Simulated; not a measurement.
**A barrier at the coupled-cluster level**

Start structure (CH6OSSi, closed shell), relaxed at PBE0-D4/def2-TZVP:

```
atom    x (Å)    y (Å)    z (Å)
 Si1   0.1265   1.1612   0.2108
  S2   2.2035   0.6729   0.2800
  O3  -0.8573  -0.1342   0.3802
  C4  -0.8421  -1.2457  -0.4892
  H5   0.1333  -1.7424  -0.4797
  H6  -0.2487   2.0711   1.3131
  H7  -0.0268   1.7905  -1.1265
  H8   2.1882   0.3275   1.5789
  H9  -1.6015  -1.9511  -0.1494
 H10  -1.0749  -0.9496  -1.5183
```

The step: CH₆OSSi ([CH3][O][SiH2][SH]) → CH₄OSi ([CH2]1[O][SiH2]1) + H₂S; bonds formed: Si1–C4, S2–H5; bonds broken: Si1–S2, C4–H5. Program: an electronic-structure code. Basis: def2-TZVPP and def2-QZVPP. Cores are frozen in the correlated methods. Extrapolation: Hartree–Fock as exp(−7.88 √X), correlation as X^−2.97. Energies below are by CCSD(T) at an estimated basis limit (MP2 extrapolated from triple and quadruple zeta, plus CCSD(T) − MP2 in triple zeta).

**Question.** What are the electronic barrier and the energy of the step, from the start structure to the end structure? (An estimate is asked for; the value comes from the calculation.)

**Answer.** By the calculation: Barrier 3.533 eV; step energy 2.522 eV (uphill); reverse barrier, their difference, 1.011 eV. Barrier and step energy count from the start structure, the reverse barrier from the end structure.

The saddle point: One imaginary mode of 1158i cm⁻¹.
```
  pair  start (Å)  saddle (Å)  end (Å)
Si1–C4       2.69        1.92     1.80
 S2–H5       3.27        1.63     1.34
Si1–S2       2.13        2.56     3.15
 C4–H5       1.09        1.60     3.79
```

Zero-point energy (harmonic, PBE0-D4): ZPE is 1.894 eV at the start and 1.711 eV at the saddle, so the barrier goes from 3.533 to 3.350 eV.

First-order rate constant out of the start structure at 298 K by transition-state theory, with harmonic vibrational free energies alone and no tunnelling: ΔA‡ = 3.387 eV, so k = (kB T/h) exp(−ΔA‡/kB T) ≈ 10^-44 s⁻¹ (an order of magnitude at best: rotation, the number of equivalent paths and anharmonicity are left out).

T1 diagnostic: at most 0.014.

Labels in which every atom is bracketed show which atoms are joined, not bond orders.

For scale, one of the runs: CCSD(T)/def2-TZVPP, 230 basis functions, launched by `dft run in.yaml --threads 4 --pin off --events-out ev --progress --plain --max-ram 9574MiB`. Time: 57 s of wall clock on 4 CPU threads of an Arm Neoverse V2; the host was shared. Peak host memory: 3.7 GiB.
